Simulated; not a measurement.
Consider the ligand exchange at the Si–O bond: `O[SiH2]OC(O)F` + `S[SiH2]Cl` → `O[SiH2]S[SiH2]Cl` + `OC(O)F`.

Program: an electronic-structure code. Geometries: PBE0-D4/def2-TZVP. ΔE: electronic, gas phase. CBS: MP2 limit from def2 TZ/QZ plus the TZ coupled-cluster correction, frozen cores. DFT in def2-TZVPP. One conformer a species, not always the lowest.

`O[SiH2]OC(O)F`:

Cartesian coordinates in Å:
```
O 0.243 1.529 -1.540
Si 1.000 0.183 -1.003
O 0.612 -0.167 0.576
C -0.651 -0.119 1.093
O -0.810 -0.994 2.111
F -1.546 -0.417 0.059
H -0.677 1.441 -1.796
H 2.446 0.468 -0.970
H 0.672 -0.986 -1.852
H -0.925 0.877 1.449
H -0.364 -1.816 1.872
```

`S[SiH2]Cl`:

```xyz
6

S    -1.672    0.150    0.298
Si    0.391    0.270   -0.176
Cl    1.034   -1.288   -1.351
H    -1.526   -0.904    1.119
H     1.222    0.245    1.046
H     0.551    1.527   -0.936
```

`O[SiH2]S[SiH2]Cl`:

Cartesian coordinates in Å:
```
O 0.497 -1.717 -0.505
Si 1.003 -0.296 -1.144
S -0.446 1.263 -0.881
Si -0.842 0.931 1.176
Cl -2.240 -0.557 1.448
H -0.408 -1.994 -0.666
H 2.260 0.019 -0.433
H 1.209 -0.344 -2.612
H -1.418 2.176 1.726
H 0.385 0.519 1.890
```

`OC(O)F`:

Z-matrix (Å, degrees):
```
C
O 1 1.368
F 1 1.359 2 110.7
O 1 1.380 2 113.2 3 -117.0
H 1 1.095 2 106.9 3 117.6
H 2 0.966 1 107.6 3 63.9
H 4 0.962 1 107.9 2 -60.7
```

| level | ΔE (kJ/mol) | difference from CCSD(T)/CBS |
| --- | --- | --- |
| r2SCAN-D4 | 35.0 | -1.6 |
| B2PLYP | 43.7 | 7.1 |
| PBE | 28.5 | -8.1 |
| r2SCAN | 36.0 | -0.6 |
| HF/def2-TZVPP | 55.3 | 18.7 |
| MP2/def2-TZVPP | 35.7 | -0.9 |
| CCSD/def2-TZVPP | 43.4 | 6.8 |
| HF/def2-QZVPP | 56.9 | 20.3 |
| MP2/def2-QZVPP | 34.2 | -2.4 |
| HF/CBS(def2) | 57.1 | 20.5 |
| CCSD(T)/CBS | 36.6 | 0 |

Largest T1 diagnostic among the species: 0.012.

The D4 term adds −7.8 kJ/mol with B3LYP and −4.2 kJ/mol with PBE0; it sums over pairs of atoms, weighted by their polarisabilities, and B3LYP, whose exchange is more repulsive, gets the larger term. In def2-TZVPP, CCSD(T) changes the Hartree–Fock value by −15.1 kJ/mol (the triples alone add −3.1 kJ/mol) and MP2 changes it by −19.6 kJ/mol.

B3LYP here is the variant with VWN-RPA as its local correlation; programs differ in this.

CCSD(T)/CBS has its own doubt, a few kJ/mol and more with outer-core shells, so smaller differences from it don't rank the levels.

Wall-clock times of runs on species here (6 to 11 atoms): PBE0-D4/def2-TZVPP single point (4 runs), 1.9 to 6.5 s each on 2 to 4 threads; MP2/def2-QZVPP single point (4 runs), 6 to 28 s each on 2 to 4 threads, plus one NVIDIA H100 GPU for one of the runs; CCSD(T)/def2-TZVPP single point (4 runs), 8 s to 5.9 min each on 2 to 4 threads, plus one NVIDIA H100 GPU for one of the runs; PBE0-D4/def2-TZVP vibrational analysis (2 runs), 44 to 60 s each on 2 threads. They ran on AMD EPYC 7R13 or Arm Neoverse V1 (where recorded). Some hosts and some GPUs were shared, so the times are rough. The program was a development build.
